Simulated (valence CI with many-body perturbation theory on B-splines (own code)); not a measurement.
# Energy levels of Sg²⁴⁺

Method: relativistic CI+MBPT: four valence electrons over a frozen Dirac-Fock core [Xe] 4f14 5d10, radial functions for each j: 8 s, 8 p, 9 d, 9 f, 6 g, 3 h, 2 i, with the one-electron correlation potential Σ1 (screened to all orders), the two-electron term Σ2, the three-electron term Σ3, Breit, model QED; selected single and double excitations, second order for the rest, scaled by the run's own slope (own B-spline code, finite nucleus).

No measured spectrum was set against this ion. As an estimate, terms of the open shell hold to a few per cent of their energy, and close levels can change places; configurations with another count of f electrons can be misplaced by thousands of cm⁻¹. Core correlation moves these levels by up to 20000 cm⁻¹, and in measured spectra 5 to 20 % of such shifts remained as error; rates that hang on mixing are uncertain with them. The start configuration was taken from a lighter ion of the sequence.

Levels 46 to 66 of 66, with energies above the lowest level, (5f5/2^2 6s^2) J=4. "Leading %" is the weight of the configuration and term that name the level; weights of strongly mixed levels are sums over their largest components and can fall short. In the jj column 3d3/2^4 stands for four electrons in 3d with j = 3/2. Lifetimes count E1, E2, E3, M1 and M2 decay at the calculated energies, and are blank where another channel may lead or the interval is too uncertain; long ones can be off by a factor of two.

```tsv
No.	Configuration	Term	J	E (cm⁻¹)	Leading %	Lifetime	Leading jj
46	5f3 6s	3H°	4	134770	44	3.37 μs	5f5/2^2 5f7/2 6s (84 %)
47	5f3 6s	3I°	6	136300	44	177 μs	5f5/2 5f7/2^2 6s (86 %)
48	5f4	3F	2	139180	35	2.18 μs	5f5/2^4 (95 %)
49	5f3 6s	3H°	5	139860	42	13.8 μs	5f5/2 5f7/2^2 6s (90 %)
50	5f3 6s	5F°	4	141880	33	7.95 μs	5f5/2 5f7/2^2 6s (86 %)
51	5f3 6s	5I°	8	142110	45	822 μs	5f5/2 5f7/2^2 6s (56 %)
52	5f3 6s	3H°	6	146820	51	21.7 μs	5f5/2 5f7/2^2 6s (89 %)
53	5f3 6s	3D°	2	147650	33	4.31 μs	5f5/2 5f7/2^2 6s (80 %)
54	5f3 6s	3D°	3	148050	33	3.60 μs	5f5/2 5f7/2^2 6s (92 %)
55	5f3 6s	5D°	4	149370	50	9.35 μs	5f5/2 5f7/2^2 6s (66 %)
56	5f4	5I	5	152020	77	104 μs	5f5/2^3 5f7/2 (92 %)
57	5f3 6s	3G°	4	152460	31	8.65 μs	5f5/2 5f7/2^2 6s (76 %)
58	5f3 6s	1H°	5	152820	37	7.15 μs	5f5/2 5f7/2^2 6s (89 %)
59	5f3 6s	3I°	7	153520	49	260 μs	5f5/2 5f7/2^2 6s (92 %)
60	5f3 6s	3S°	1	154200	37	3.31 μs	5f5/2 5f7/2^2 6s (95 %)
61	5f3 6s	3P°	0	156730	67	5.57 μs	5f5/2 5f7/2^2 6s (99 %)
62	5f3 6s	3F°	3	157690	45	5.21 μs	5f5/2 5f7/2^2 6s (95 %)
63	5f3 6s	5G°	6	157870	35	2.98 μs	5f5/2 5f7/2^2 6s (89 %)
64	5f2 6s2	1S	0	158420	77	54.3 μs	5f7/2^2 6s^2 (92 %)
65	5f3 6s	1H°	5	158510	32	3.85 μs	5f5/2 5f7/2^2 6s (69 %)
66	5f3 6s	1D°	2	162930	39	1.91 μs	5f5/2 5f7/2^2 6s (90 %)
```

Where two levels of one J and parity lie close, their mixing, g and order are uncertain.

The calculation behind this took 9.2 min (wall time) on one thread of Intel Xeon at 2.3 GHz. The host was shared with other jobs.
